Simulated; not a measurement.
Results of a calculation; reference values are marked as such.
Charge is removed step by step from the 7p1/2 level of Lr, starting from [Rn] 5f14 7s2 7p(1/2: 1, 3/2: 0). Level of theory: Dirac Kohn-Sham, BLYP, spin-unpolarised, spherical densities, point nucleus (a radial shooting solver on a logarithmic mesh with Libxc functionals).

| removed (e) | E - E(0) (eV) | eigenvalue (eV) | E minus straight line (eV) |
|---|---|---|---|
| 0 | 0.000 | -2.238 | 0.000 |
| 0.1 | 0.246 | -2.682 | -0.215 |
| 0.2 | 0.537 | -3.137 | -0.385 |
| 0.3 | 0.874 | -3.604 | -0.508 |
| 0.4 | 1.258 | -4.081 | -0.585 |
| 0.5 | 1.690 | -4.568 | -0.613 |
| 0.6 | 2.172 | -5.064 | -0.592 |
| 0.7 | 2.703 | -5.569 | -0.521 |
| 0.8 | 3.286 | -6.082 | -0.399 |
| 0.9 | 3.920 | -6.602 | -0.226 |
| 1 | 4.606 | -7.130 | 0.000 |

Removing the whole electron costs 4.606 eV by Delta-SCF, against 2.238 eV from minus the eigenvalue at the starting occupation. Slater's transition state (half an electron removed) gives 4.568 eV. Integrating minus the eigenvalue over the occupation (Janak's theorem) gives 4.606 eV. The mean slope of the eigenvalue, de/dn, is 4.89 eV per electron. Ionisation energy of Lr in the NIST Atomic Spectra Database: 4.96 eV (measured).

Beside tabulated values, note that spin-unpolarised runs miss the spin-polarisation part of the exchange energy of open shells.

Time and hardware: 11 timed runs behind this needed 0.25 to 0.28 s of wall time each (median 0.26 s), on one thread (processor not recorded).
